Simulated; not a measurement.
A made-up structure of CH$_{4}$BFSi, closed shell:

```
8
angstrom
B -0.1749 1.3727 -0.1559
C 0.3232 0.1610 0.5791
F 0.9927 0.2568 1.7500
Si -0.0134 -1.3723 -0.1704
H -0.7579 1.1868 -1.1858
H 0.3303 -1.5376 1.1974
H -0.7478 -1.3928 -1.4454
H 0.3817 -2.6933 0.3709
```

It is relaxed with PBE-D4/def2-SVP and then PBE0-D4/def2-TZVP. Atoms count as bonded within 1.22 times the sum of their covalent radii (H–H: 0.88 Å). The end point is not checked to be a true minimum.

(1) Does its bonding change? (Judge from chemistry; the calculation decides.)

Results:

(1) The calculation gives: Yes. Formed: B1–Si4, B1–H7; broken: none.

Where it ends: The first stage lowers the energy by 5.31 eV in 21 steps. It ends as CH₄BFSi ([F][C]1[BH]2[H][SiH2]21):
B1  (-0.236, 0.471, -0.449)
C2  (0.606, 0.218, 0.667)
F3  (1.382, 0.919, 1.485)
Si4  (0.100, -1.463, 0.405)
H5  (-0.720, 1.224, -1.227)
H6  (-0.968, -2.159, 1.172)
H7  (-0.733, -0.739, -0.801)
H8  (0.902, -2.490, -0.314)
(Å)

Labels in which every atom is bracketed show which atoms are joined, not bond orders.

For scale, one of the runs: PBE0-D4/def2-TZVP relaxation, 154 basis functions, launched by `dft run in.yaml --threads 2 --pin off --events-out ev --progress --plain --max-ram 4352MiB`. The run took about 24 s on 2 CPU threads of an Arm Neoverse V2 (shared host).
